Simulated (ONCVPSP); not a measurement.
Pseudopotential generation for iridium: ONCV, BLYP, scalar-relativistic.

ONCVPSP 4.0.1 was run on this input:

```
# ATOM AND REFERENCE CONFIGURATION
# atsym  z   nc   nv     iexc    psfile
  Ir 77.00   10    4  -106131      upf
#
#   n    l    f
    1    0    2.00
    2    0    2.00
    2    1    6.00
    3    0    2.00
    3    1    6.00
    3    2   10.00
    4    0    2.00
    4    1    6.00
    4    2   10.00
    4    3   14.00
    5    0    2.00
    5    1    6.00
    5    2    7.00
    6    0    2.00
#
# PSEUDOPOTENTIAL AND OPTIMIZATION
# lmax
    3
#
#   l,   rc,      ep,       ncon, nbas, qcut
    0    1.60    0.00    4    8    7.30
    1    1.75    0.00    4    9    6.30
    2    2.45    0.00    5    9    5.50
    3    2.05    0.29    4    8    6.10
#
# LOCAL POTENTIAL
# lloc, lpopt,  rc(5),   dvloc0
    4    1    1.10    0.00
#
# VANDERBILT-KLEINMAN-BYLANDER PROJECTORs
# l, nproj, debl
    0    2    3.70
    1    3    2.00
    2    2    1.90
    3    1    1.10
#
# MODEL CORE CHARGE
# icmod, fcfact, rcfact
    0    0.00    0.00
#
# LOG DERIVATIVE ANALYSIS
# epsh1, epsh2, depsh
   -5.00    5.00    0.04
#
# OUTPUT GRID
# rlmax, drl
    6.00    0.01
#
# TEST CONFIGURATIONS
# ncnf
    4
# nvcnf
#   n    l    f
    4
    5    0    2.00
    5    1    6.00
    5    2    7.00
    6    0    1.00
#
    4
    5    0    2.00
    5    1    6.00
    5    2    7.00
    6    0    0.00
#
    4
    5    0    2.00
    5    1    6.00
    5    2    6.00
    6    0    0.00
#
    5
    5    0    2.00
    5    1    6.00
    5    2    6.00
    6    0    2.00
    6    1    1.00
#
```

Command:

```bash
oncvpsp.x < Ir.dat > Ir.out
```

The program printed (shortened: citation, most of the input echo, consistency checks and plot data are left out):

```
ONCVPSP  (Optimized Norm-Conservinng Vanderbilt PSeudopotential)
scalar-relativistic version 4.0.1

#   n    l    f        energy (Ha)
    1    0    2.00    -2.7983216E+03
    2    0    2.00    -4.8951590E+02
    2    1    6.00    -4.2522402E+02
    3    0    2.00    -1.1448244E+02
    3    1    6.00    -9.5688378E+01
    3    2   10.00    -7.5015126E+01
    4    0    2.00    -2.4409649E+01
    4    1    6.00    -1.8247034E+01
    4    2   10.00    -1.0684230E+01
    4    3   14.00    -2.2785616E+00
    5    0    2.00    -3.5974013E+00
    5    1    6.00    -2.0047146E+00
    5    2    7.00    -2.5709923E-01
    6    0    2.00    -2.3002654E-01

Reference configufation results
  iterations    23
  all-electron total energy (Ha)   -1.78285410D+04

Begin loop to  construct optimized pseudo wave functions
and semi-local pseudopoentials for all angular momenta

Calculating optimized projector #   1

 for l=   0

    Fraction of norm inside rc  0.959864
    Optimizing pswf for qcut=   7.30 a_B^-1,  ecut=  26.65 Ha
    Residual kinetic energy error=  1.88D-05 Ha

    Energy error per electron        Cutoff
         Ha          eV             Ha
         0.01000     0.27211       15.84
         0.00100     0.02721       20.60
         0.00010     0.00272       24.03
         0.00001     0.00027       35.82

Calculating optimized projector #   2

 for l=   0

    Fraction of norm inside rc  0.069797
    Optimizing pswf for qcut=   7.30 a_B^-1,  ecut=  26.65 Ha
    Residual kinetic energy error=  2.33D-05 Ha

    Energy error per electron        Cutoff
         Ha          eV             Ha
         0.01000     0.27211       13.11
         0.00100     0.02721       19.63
         0.00010     0.00272       24.05
         0.00001     0.00027       35.07

WARNING wellstate: negative energy specified for n= 6 l=  1
WARNING scattering state with energy  0.25000000
WARNING will be used for the first projector

   Wellstate for l =  1  n =  6
     eigenvalue =   0.2500
     asymptotic potential =   0.7500
     half-point radius =  3.3803

   Wellstate for l =  1  n =  7
     eigenvalue =   2.2500
     asymptotic potential =   2.7500
     half-point radius =  3.1263

Calculating optimized projector #   1

 for l=   1

    Fraction of norm inside rc  0.930537
    Optimizing pswf for qcut=   6.29 a_B^-1,  ecut=  19.80 Ha
    Residual kinetic energy error=  3.94D-06 Ha

    Energy error per electron        Cutoff
         Ha          eV             Ha
         0.01000     0.27211       10.94
         0.00100     0.02721       13.73
         0.00010     0.00272       16.04
         0.00001     0.00027       18.17

Calculating optimized projector #   2

 for l=   1

    Fraction of norm inside rc  0.092431
    Optimizing pswf for qcut=   6.29 a_B^-1,  ecut=  19.80 Ha
    Residual kinetic energy error=  2.94D-05 Ha

    Energy error per electron        Cutoff
         Ha          eV             Ha
         0.01000     0.27211        9.29
         0.00100     0.02721       12.17
         0.00010     0.00272       14.59
         0.00001     0.00027       45.43

Calculating optimized projector #   3

 for l=   1

    Fraction of norm inside rc  0.139327
    Optimizing pswf for qcut=   6.29 a_B^-1,  ecut=  19.80 Ha
    Residual kinetic energy error=  1.72D-04 Ha

    Energy error per electron        Cutoff
         Ha          eV             Ha
         0.01000     0.27211       10.24
         0.00100     0.02721       13.16
         0.00010     0.00272       22.62
         0.00001     0.00027       53.42

   Wellstate for l =  2  n =  7
     eigenvalue =   1.6429
     asymptotic potential =   2.1429
     half-point radius =  4.4127

Calculating optimized projector #   1

 for l=   2

    Fraction of norm inside rc  0.850381
    Optimizing pswf for qcut=   5.51 a_B^-1,  ecut=  15.17 Ha
    Residual kinetic energy error=  1.60D-04 Ha

    Energy error per electron        Cutoff
         Ha          eV             Ha
         0.01000     0.27211       10.81
         0.00100     0.02721       13.38
         0.00010     0.00272       18.01
         0.00001     0.00027       45.68

Calculating optimized projector #   2

 for l=   2

    Fraction of norm inside rc  0.215414
    Optimizing pswf for qcut=   5.51 a_B^-1,  ecut=  15.17 Ha
    Residual kinetic energy error=  5.39D-04 Ha

    Energy error per electron        Cutoff
         Ha          eV             Ha
         0.01000     0.27211       11.57
         0.00100     0.02721       14.44
         0.00010     0.00272       24.12
         0.00001     0.00027       56.15

   Wellstate for l =  3  n =  5
     eigenvalue =   0.2900
     asymptotic potential =   0.7900
     half-point radius =  9.5047

Calculating optimized projector #   1

 for l=   3

    Fraction of norm inside rc  0.005792
    Optimizing pswf for qcut=   6.10 a_B^-1,  ecut=  18.61 Ha
    Residual kinetic energy error=  7.89D-07 Ha

    Energy error per electron        Cutoff
         Ha          eV             Ha
         0.01000     0.27211        1.24
         0.00100     0.02721        4.92
         0.00010     0.00272       10.17
         0.00001     0.00027       14.55

Construct Vanderbilt / Kleinmman-Bylander projectors

B matrix Hermiticity error, ll=   0
   1   2    5.4528E-04

  Orthonormal projector coefficients  1.2053E+01  2.1508E+00

B matrix Hermiticity error, ll=   1
   1   2    3.5876E-04
   1   3   -7.2012E-04
   2   3    1.5780E-04

  Orthonormal projector coefficients  1.0182E+01  3.3900E+00  7.9959E-01

B matrix Hermiticity error, ll=   2
   1   2   -1.8781E-04

  Orthonormal projector coefficients  4.8767E+00 -1.2970E+00

Pseudoatom total energy -104.882334

Diagnostic tests using Vanderbilt-Kleinman-Bylander pseudopotentials
  1 or more projectors used as specified by nproj input data

   l    rcore       rmatch      e in        delta e   norm test  slope test

   0   1.6065241   1.6553017  -3.5974013   0.0000045   1.0002569   1.0002412
   0   1.6065241   1.6553017  -0.2300265   0.0000055   1.0000498   1.0000399

   1   1.7573447   1.8107015  -2.0047146   0.0000009   1.0002000   1.0002015
   1   1.7573447   1.8107015   0.2500000   0.0000214   1.0003313   1.0003313
   1   1.7573447   1.8107015   2.2500000   0.0000641   1.0003183   1.0003183

   2   2.4566534   2.5312427  -0.2570992  -0.0000012   1.0000811   1.0000856
   2   2.4566534   2.5312427   1.6429008   0.0000188   1.0001164   1.0001164

   3   2.0530733   2.1154091   0.2900000   0.0000113   1.0000023   1.0000023

 Testing for bound ghosts
   n   l    E NL Schr. Eq   E Basis Diag.   E Cutoff

   1   0       -3.597397       -3.597397    102.62
   2   0       -0.230021       -0.180689    102.62

   2   1       -2.004714       -2.004713    162.52

   3   2       -0.257100       -0.256979     73.58

 Testing for highly-localized positive-energy ghosts
       l    <radius>/rc     E Basis Diag.   E Cutoff

       0        0.863942        6.655944    102.62  WARNING - GHOST(+)

Test configuration 0

   n   l     f        eae           eps        diff
   1   0  2.0000-2798.32161305
   2   0  2.0000 -489.51590427
   2   1  6.0000 -425.22401691
   3   0  2.0000 -114.48243753
   3   1  6.0000  -95.68837790
   3   2 10.0000  -75.01512613
   4   0  2.0000  -24.40964910
   4   1  6.0000  -18.24703410
   4   2 10.0000  -10.68423037
   4   3 14.0000   -2.27856160
   5   0  2.0000   -3.59740130   -3.59739682    4.48D-06
   5   1  6.0000   -2.00471461   -2.00471376    8.51D-07
   5   2  7.0000   -0.25709923   -0.25710046   -1.23D-06
   6   0  2.0000   -0.23002654   -0.23002103    5.51D-06

    Total energies and differences
      AE_ref= -1.78285410D+04  AE_tst= -1.78285410D+04  dif=  0.00D+00
      PS_ref= -1.04882334D+02  PS_tst= -1.04882334D+02  dif= -9.09D-13
      PSP excitation error=  9.09D-13

Test configuration 1

   n   l     f        eae           eps        diff
   1   0  2.0000-2798.62961281
   2   0  2.0000 -489.82161836
   2   1  6.0000 -425.52978824
   3   0  2.0000 -114.78851720
   3   1  6.0000  -95.99446128
   3   2 10.0000  -75.32103300
   4   0  2.0000  -24.71597206
   4   1  6.0000  -18.55333507
   4   2 10.0000  -10.99043588
   4   3 14.0000   -2.58475859
   5   0  2.0000   -3.90408596   -3.90552971   -1.44D-03
   5   1  6.0000   -2.31218027   -2.31300298   -8.23D-04
   5   2  7.0000   -0.55838912   -0.55864816   -2.59D-04
   6   0  1.0000   -0.49910443   -0.49904538    5.90D-05

    Total energies and differences
      AE_ref= -1.78285410D+04  AE_tst= -1.78281791D+04  dif=  3.62D-01
      PS_ref= -1.04882334D+02  PS_tst= -1.04520357D+02  dif=  3.62D-01
      PSP excitation error= -9.73D-05

Test configuration 2

   n   l     f        eae           eps        diff
   1   0  2.0000-2798.97868476
   2   0  2.0000 -490.16760437
   2   1  6.0000 -425.87586189
   3   0  2.0000 -115.13466313
   3   1  6.0000  -96.34061242
   3   2 10.0000  -75.66699560
   4   0  2.0000  -25.06226346
   4   1  6.0000  -18.89958273
   4   2 10.0000  -11.33653626
   4   3 14.0000   -2.93071948
   5   0  2.0000   -4.24965095   -4.25322479   -3.57D-03
   5   1  6.0000   -2.65777215   -2.65990321   -2.13D-03
   5   2  7.0000   -0.89375283   -0.89439064   -6.38D-04

    Total energies and differences
      AE_ref= -1.78285410D+04  AE_tst= -1.78275344D+04  dif=  1.01D+00
      PS_ref= -1.04882334D+02  PS_tst= -1.03875480D+02  dif=  1.01D+00
      PSP excitation error= -2.69D-04

Test configuration 3

   n   l     f        eae           eps        diff
   1   0  2.0000-2799.49938450
   2   0  2.0000 -490.69008235
   2   1  6.0000 -426.39835225
   3   0  2.0000 -115.65457131
   3   1  6.0000  -96.86051846
   3   2 10.0000  -76.18738315
   4   0  2.0000  -25.58087585
   4   1  6.0000  -19.41813359
   4   2 10.0000  -11.85504723
   4   3 14.0000   -3.44827953
   5   0  2.0000   -4.75867469   -4.76111633   -2.44D-03
   5   1  6.0000   -3.15714126   -3.15876438   -1.62D-03
   5   2  6.0000   -1.35161371   -1.35073192    8.82D-04

    Total energies and differences
      AE_ref= -1.78285410D+04  AE_tst= -1.78264156D+04  dif=  2.13D+00
      PS_ref= -1.04882334D+02  PS_tst= -1.02756464D+02  dif=  2.13D+00
      PSP excitation error= -5.07D-04

Test configuration 4

   n   l     f        eae           eps        diff
   1   0  2.0000-2798.49695876
   2   0  2.0000 -489.69496437
   2   1  6.0000 -425.40294044
   3   0  2.0000 -114.66016420
   3   1  6.0000  -95.86609005
   3   2 10.0000  -75.19325974
   4   0  2.0000  -24.58673052
   4   1  6.0000  -18.42412321
   4   2 10.0000  -10.86142148
   4   3 14.0000   -2.45531007
   5   0  2.0000   -3.76935021   -3.76678731    2.56D-03
   5   1  6.0000   -2.16978691   -2.16832842    1.46D-03
   5   2  6.0000   -0.39090819   -0.38962336    1.28D-03
   6   0  2.0000   -0.30518791   -0.30532426   -1.36D-04
   6   1  1.0000   -0.08573251   -0.08580377   -7.13D-05

    Total energies and differences
      AE_ref= -1.78285410D+04  AE_tst= -1.78282823D+04  dif=  2.59D-01
      PS_ref= -1.04882334D+02  PS_tst= -1.04624301D+02  dif=  2.58D-01
      PSP excitation error=  6.42D-04
```

The run took about 4.3 s on one core of a shared server CPU.
